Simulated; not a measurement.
`C[O][Ga]([CH3])[SH]` + H₂ → `C[O][GaH][CH3]` + H₂S at 700 K and 1 bar (hydrogenolysis of a Ga–S bond).

Computed with an electronic-structure code on PBE0-D4/def2-TZVP structures; ΔE is electronic, products minus reactants. CCSD(T)/CBS adds triple-zeta CCSD(T) − MP2 to the extrapolated MP2 energy (def2 sets, frozen cores). This one scheme is used for every species. For Ga outer-core shells are correlated without core-valence functions, which leaves a few kJ/mol of doubt a bond. Scalar relativity is left out up to krypton. One conformer a species, not always the lowest.

```json
{"species": "`C[O][Ga]([CH3])[SH]`", "CCSD(T)/CBS energy (Eh)": "-2477.27173", "H − E (kJ/mol)": "319.6", "S (J/(mol·K))": "537.6"}
{"species": "H₂", "CCSD(T)/CBS energy (Eh)": "-1.17544", "H − E (kJ/mol)": "46.8", "S (J/(mol·K))": "155.3"}
{"species": "`C[O][GaH][CH3]`", "CCSD(T)/CBS energy (Eh)": "-2079.44369", "H − E (kJ/mol)": "297.6", "S (J/(mol·K))": "468.8"}
{"species": "H₂S", "CCSD(T)/CBS energy (Eh)": "-398.97279", "H − E (kJ/mol)": "64.8", "S (J/(mol·K))": "236.9"}
```

H − E and S are ideal-gas, rigid-rotor, harmonic terms from PBE0-D4/def2-TZVP, for one conformer and one mirror image of each species. For small species the MP2-based limit differs from directly extrapolated CCSD(T) by up to some mEh (0.8 for H₂); such offsets cancel only in part. 1 Eh = 2625.50 kJ/mol, R = 8.31446 J/(mol·K).

Task: By hand: ΔE, ΔH, ΔS and ΔG.

Result: ΔE = (-2079.44369) + (-398.97279) − (-2477.27173) − (-1.17544) = 0.03069 Eh = 80.6 kJ/mol. Δ(H − E) = 297.6 + 64.8 − 319.6 − 46.8 = -4.0, so ΔH = 76.6 kJ/mol. ΔS = 468.8 + 236.9 − 537.6 − 155.3 = 12.8 J/(mol·K). ΔG = 76.6 − 700 × (12.8)/1000 = 67.6 kJ/mol.

Task: By hand: the equilibrium constant, and the temperature at which ΔG would vanish if ΔH and ΔS stayed fixed.

Result: log₁₀ K = −ΔG/(RT ln 10) = -5.0. ΔG = 0 at ΔH/ΔS = 5984 K, far beyond where these terms or the molecules hold.

The number of gas molecules stays the same, so ΔS is small and ΔH decides. A doubt of 5 kJ/mol in ΔE shifts log₁₀ K by 0.4 here. Other conformers and mirror images would add mixing entropy, several J/(mol·K) or more a flexible species. Modes under 60 cm⁻¹, often nearly free rotors, make the harmonic entropy too high. These are equilibria of isolated gas molecules and say nothing of rates. Largest T1 diagnostic: 0.014 (customary marks: 0.02 for closed shells, 0.045 for open ones).

Wall times of runs on species here (2 to 12 atoms): PBE0-D4/def2-TZVP relaxation (4 runs), 0.15 to 72 s each on 2 to 4 threads, plus one NVIDIA H100 GPU for one of the runs; PBE0-D4/def2-TZVP vibrational analysis (4 runs), 0.15 s to 3.4 min each on 2 to 4 threads, plus one NVIDIA H100 GPU for one of the runs. The processor wasn't recorded. Some GPUs were shared, and the program was a development build.
